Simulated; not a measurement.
The gradient vanishes at this geometry of [SbH2]+.

```xyz
3

Sb     0.0000     0.0000    -0.8168
H      1.2163     0.0000     0.4084
H     -1.2163     0.0000     0.4084
```
Charge +1, spin multiplicity 1.

Question: Is this stationary point a minimum or a saddle point for PBE-D3(BJ)/def2-TZVP with def2 ECPs, restricted? Give the evidence from the Hessian.

Answer: Minimum. Modes (cm⁻¹): 820, 1920, 1929. The finite-difference Hessian keeps the D3 coordination weights fixed.
